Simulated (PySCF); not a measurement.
Isomers of C5H12S2Si, mass 164.015 u with the commonest isotopes. Theory: PBE0/pcSseg-1 in PySCF (dipole) on a GFN2-xTB geometry, gas phase. One conformer each, none proved a minimum here; rigid rotors.

Question: Order these by radius of gyration √(Σ m r²/M), smallest first.
A. `[CH3:1][CH:2]([CH3:3])[S:4][Si:5]1([SH:6])[CH2:7][CH2:8]1` with C1–C2–S4–Si5 -71°, C2–S4–Si5–S6 -40°, S4–Si5–S6–H -166°
B. `[CH3:1][S:2]/[CH:3]=[C:4](\[CH3:5])[CH2:6][SiH2:7][SH:8]` with C1–S2–C3–C4 -173°, C3–C4–C6–Si7 97°, C4–C6–Si7–S8 -51°, C6–Si7–S8–H 31°
C. `[CH3:1][S:2][Si@H:3]1[CH2:4][CH2:5][CH2:6][S:7][CH2:8]1` with C1–S2–Si3–C4 68°, S2–Si3–C4–C5 167°, Si3–C4–C5–C6 -58°, C4–C5–C6–S7 74°, C5–C6–S7–C8 -73°
D. `[CH3:1][S:2][C:3]1([SiH2:4][SH:5])[CH2:6][CH2:7][CH2:8]1` with C1–S2–C3–Si4 62°, S2–C3–Si4–S5 48°, C3–Si4–S5–H -17°, S2–C3–C6–C7 130°, C3–C6–C7–C8 -14°, C6–C7–C8–C3 14°, S2–C3–C8–C7 -128°

Answer: D (2.159 Å), A (2.268 Å), C (2.341 Å), B (2.504 Å).

Question: Order these by rotational constant C, smallest first.
A. `[CH3:1][CH:2]([CH3:3])[S:4][Si:5]1([SH:6])[CH2:7][CH2:8]1` with C1–C2–S4–Si5 -71°, C2–S4–Si5–S6 -40°, S4–Si5–S6–H -166°
B. `[CH3:1][S:2]/[CH:3]=[C:4](\[CH3:5])[CH2:6][SiH2:7][SH:8]` with C1–S2–C3–C4 -173°, C3–C4–C6–Si7 97°, C4–C6–Si7–S8 -51°, C6–Si7–S8–H 31°
C. `[CH3:1][S:2][C:3]1([SiH2:4][SH:5])[CH2:6][CH2:7][CH2:8]1` with C1–S2–C3–Si4 62°, S2–C3–Si4–S5 48°, C3–Si4–S5–H -17°, S2–C3–C6–C7 130°, C3–C6–C7–C8 -14°, C6–C7–C8–C3 14°, S2–C3–C8–C7 -128°
D. `[CH3:1][S:2][Si@H:3]1[CH2:4][CH2:5][CH2:6][S:7][CH2:8]1` with C1–S2–Si3–C4 68°, S2–Si3–C4–C5 167°, Si3–C4–C5–C6 -58°, C4–C5–C6–S7 74°, C5–C6–S7–C8 -73°

Answer: B (522.4 MHz), D (584.5 MHz), A (669.8 MHz), C (752.6 MHz).

Question: Order these by rotational constant B, smallest first.
A. `[CH3:1][S:2][Si@H:3]1[CH2:4][CH2:5][CH2:6][S:7][CH2:8]1` with C1–S2–Si3–C4 68°, S2–Si3–C4–C5 167°, Si3–C4–C5–C6 -58°, C4–C5–C6–S7 74°, C5–C6–S7–C8 -73°
B. `[CH3:1][S:2][C:3]1([SiH2:4][SH:5])[CH2:6][CH2:7][CH2:8]1` with C1–S2–C3–Si4 62°, S2–C3–Si4–S5 48°, C3–Si4–S5–H -17°, S2–C3–C6–C7 130°, C3–C6–C7–C8 -14°, C6–C7–C8–C3 14°, S2–C3–C8–C7 -128°
C. `[CH3:1][CH:2]([CH3:3])[S:4][Si:5]1([SH:6])[CH2:7][CH2:8]1` with C1–C2–S4–Si5 -71°, C2–S4–Si5–S6 -40°, S4–Si5–S6–H -166°
D. `[CH3:1][S:2]/[CH:3]=[C:4](\[CH3:5])[CH2:6][SiH2:7][SH:8]` with C1–S2–C3–C4 -173°, C3–C4–C6–Si7 97°, C4–C6–Si7–S8 -51°, C6–Si7–S8–H 31°

Answer: D (632.8 MHz), A (696.9 MHz), C (790.3 MHz), B (1007 MHz).

```tsv
SMILES	point group	Ia (u·Å²)	Ib (u·Å²)	Ic (u·Å²)	κ	μa (D)	μb (D)	μc (D)
CS[Si@H]1CCCSC1	C1	207.32	725.16	864.56	-0.88	0.33	2.33	0.12
CSC1([SiH2]S)CCC1	C1	354.93	502.06	671.47	-0.24	2.40	0.21	1.29
CC(C)S[Si]1(S)CC1	C1	292.71	639.44	754.48	-0.77	0.01	0.32	1.04
CS/C=C(\C)C[SiH2]S	C1	290.01	798.60	967.39	-0.82	0.98	1.27	1.56
```

Cost: 4 timed runs behind this (PBE0/pcSseg-1 NMR shielding; inputs of 20 atoms) took 86 s to 2.5 min of wall time each, on one thread of Arm Neoverse N1 or Intel Xeon at 2.5 GHz. The hosts were shared with other jobs, which can slow a run.
